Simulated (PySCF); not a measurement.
C4H10O, charge +1, doublet, at a GFN2-xTB geometry (a state made from the parent by changing its charge; the spin is typed, not shown lowest). Base run: M062X/STO-3G (PySCF).

Geometry (Å):
```xyz
15

C     -0.1336    -1.4175    -0.6053
C     -0.0651    -0.0644     0.0459
C     -0.3726     1.1097    -0.9608
C      1.4017     0.3329     0.4668
O     -0.8608     0.1130     1.1313
H      0.5299    -1.4789    -1.4633
H      0.1411    -2.2076     0.0973
H     -1.1486    -1.6430    -0.9404
H     -0.3235     2.0765    -0.4670
H      0.3159     1.0801    -1.7977
H     -1.3992     0.9456    -1.2921
H      2.0596     0.3167    -0.3948
H      1.7033    -0.4128     1.2041
H      1.4256     1.3107     0.9403
H     -1.3999    -0.6552     1.3834
```
Charge +1, spin multiplicity 2.
Orbitals are unrestricted.
All else is at PySCF's defaults.
Base energy -230.42714 Eh.

Each row names what was changed in the base input (with any setting that the change needs).

| change | ΔE vs base (mEh) | SCF cycles | <S^2> |
|---|---|---|---|
| base | 0.000 | 11 | 0.753 |
| init_guess = sap | 0.000 | 13 | 0.753 |
| diis_space = 4 | 0.000 | 12 | 0.753 |
| solver = newton | 0.000 | - | 0.753 |
| DIIS = EDIIS | 0.000 | 50 | 0.753 |
| diis = off; damp = 0.3 (with mf.diis_start_cycle = 200; with mf.max_cycle = 150) | 0.000 | 22 | 0.753 |
| init_guess = mod_huckel | 0.000 | 12 | 0.753 |
| conv_tol_grad = 1e-3 | 0.000 | 11 | 0.753 |
| solver = newton; init_guess = 1e | 0.000 | - | 0.753 |
| diis = off; damp = 0.6 (with mf.diis_start_cycle = 200; with mf.max_cycle = 150) | 0.000 | 37 | 0.753 |
| init_guess = huckel | 0.000 | 13 | 0.753 |
| conv_tol = 1e-4 | 0.000 | 7 | 0.753 |
| level_shift = 0.5 (with mf.max_cycle = 100) | 0.000 | 25 | 0.753 |

Open shells are given as the SCF converged; they aren't shown to be the lowest states, and a large step between rows can be another state.
